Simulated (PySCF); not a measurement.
Species: C7H14Si2.
SMILES with atom numbers: `[CH2:1]=[CH:2][C@@H:3]([CH3:4])[C:5]1=[CH:6][SiH2:7][CH2:8][SiH2:9]1`

NICS is the negative of the GIAO shielding at a point without a nucleus: at the ring centre (0) and 1 Å above and below it (1); zz is the component along the ring normal. Level: GIAO PBE0/pcSseg-1 (PySCF, non-relativistic, gas phase) on the GFN2-xTB geometry, one conformer.

Ring bond lengths (Å), with Mayer bond orders in brackets: C5–C6 1.337 (1.91), C6–Si7 1.879 (0.91), Si7–C8 1.906 (0.90), C8–Si9 1.903 (0.91), Si9–C5 1.894 (0.85).

Task: Give the NICS values of each ring in ppm.

Result: 
```tsv
ring	type	NICS(0)	NICS(1), two faces	NICS(1)zz, two faces	rms pucker (Å)	centre to ring atoms, mean (Å)
C5–C6–Si7–C8–Si9	5-membered ring with 2 Si; formal bonds 1 double, 4 single	-3.0	-3.4 / -3.3	-1.1 / -1.1	0.01	1.51
```

Task: What do they say, and how far can they be read as aromaticity?

Result: 
- C5–C6–Si7–C8–Si9: mean NICS(1)zz -1.1 ppm, near zero. Si7, C8, Si9 have four or more neighbours, and the NICS criterion for π rings isn't applied.

Task: List the ring angles and the Hirshfeld charges of the ring atoms.

Result: 
- C5–C6–Si7–C8–Si9: C5 115.9° (-0.070 e), C6 118.6° (-0.143 e), Si7 98.8° (+0.333 e), C8 107.0° (-0.250 e), Si9 99.6° (+0.329 e); sum 539.9° against 540° for a flat convex ring.

Run time: the PBE0/pcSseg-1 NMR shielding run behind this (23 atoms in its input) took 1.8 min of wall time on one thread of Arm Neoverse N1, with a peak memory of 1 GiB. The host was shared, so the time is rough.
